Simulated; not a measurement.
Bk33+, 64 electrons, occupied as [Kr] 4d10 4f14 5s2 5p2 (the NIST ground configuration). All-electron calculation, Dirac Kohn-Sham, BLYP, spin-unpolarised, spherical densities, finite nucleus; open shells fill j = l - 1/2 first; Fermi nuclear charge, rms radius 5.82 fm (estimated from 0.836 A^(1/3) + 0.57 fm). Program: a radial shooting solver on a logarithmic mesh with Libxc functionals.

Normalised radial functions P(r) = r R(r) (large component), r in bohr:

r            4d5/2   4f7/2    5p3/2
0.0009966   0.0000  0.0000   0.0044
0.001133    0.0001  0.0000   0.0056
0.001298    0.0001  0.0000   0.0071
0.001475    0.0001  0.0000   0.0090
0.00169     0.0002  0.0000   0.0114
0.001921    0.0003  0.0000   0.0144
0.002183    0.0004  0.0000   0.0180
0.002501    0.0006  0.0000   0.0229
0.002842    0.0008  0.0000   0.0286
0.003256    0.0012  0.0000   0.0361
0.003701    0.0018  0.0000   0.0448
0.004207    0.0025  0.0000   0.0555
0.004819    0.0037  0.0000   0.0694
0.005477    0.0052  0.0000   0.0852
0.006275    0.0076  0.0001   0.1055
0.007132    0.0107  0.0001   0.1283
0.008106    0.0151  0.0002   0.1549
0.009287    0.0216  0.0004   0.1879
0.01056     0.0302  0.0006   0.2233
0.01209     0.0428  0.0009   0.2654
0.01374     0.0590  0.0015   0.3085
0.01562     0.0807  0.0024   0.3537
0.0179      0.1118  0.0038   0.4018
0.02034     0.1504  0.0060   0.4439
0.0233      0.2039  0.0097   0.4807
0.02649     0.2681  0.0149   0.5021
0.0301      0.3478  0.0228   0.5044
0.03449     0.4508  0.0355   0.4783
0.0392      0.5650  0.0532   0.4201
0.04455     0.6934  0.0787   0.3244
0.05104     0.8395  0.1175   0.1799
0.05801     0.9758  0.1688   0.0082
0.06646     1.1026  0.2434  -0.1991
0.07554     1.1846  0.3370  -0.3958
0.08585     1.2064  0.4570  -0.5649
0.09836     1.1366  0.6159  -0.6761
0.1118      0.9619  0.7948  -0.6813
0.1281      0.6485  1.0110  -0.5548
0.1456      0.2398  1.2290  -0.3087
0.1654     -0.2516  1.4456   0.0335
0.1895     -0.8100  1.6516   0.4370
0.2154     -1.3020  1.7987   0.7670
0.2468     -1.7119  1.8804   0.9623
0.2805     -1.9335  1.8703   0.9259
0.3188     -1.9682  1.7706   0.6506
0.3653     -1.8112  1.5752   0.1375
0.4151     -1.5257  1.3279  -0.4524
0.4756     -1.1487  1.0308  -1.0432
0.5406     -0.7943  0.7522  -1.4312
0.6144     -0.4930  0.5043  -1.5737
0.7039     -0.2602  0.2962  -1.4513
0.8        -0.1241  0.1598  -1.1526
0.9166     -0.0477  0.0720  -0.7673
1.042      -0.0163  0.0292  -0.4467
1.184      -0.0046  0.0100  -0.2212
1.356      -0.0009  0.0026  -0.0858
1.542      -0.0002  0.0006  -0.0280
1.766      0.0000  0.0001  -0.0066
2.007      0.0000  0.0000  -0.0013

4d5/2: eigenvalue -1815.5 eV, 1 radial node at r = 0.155 bohr, <r> = 0.328 bohr, 90 % of the charge inside 0.482 bohr. 4f7/2: eigenvalue -1432.9 eV, 0 radial nodes, <r> = 0.313 bohr, 90 % of the charge inside 0.477 bohr. 5p3/2 (empty): eigenvalue -1081.8 eV, 3 radial nodes at r = 0.0583, 0.164, 0.377 bohr, <r> = 0.621 bohr, 90 % of the charge inside 0.868 bohr.

Cost: the run behind this took 0.14 s (wall time) on one thread (processor not recorded).
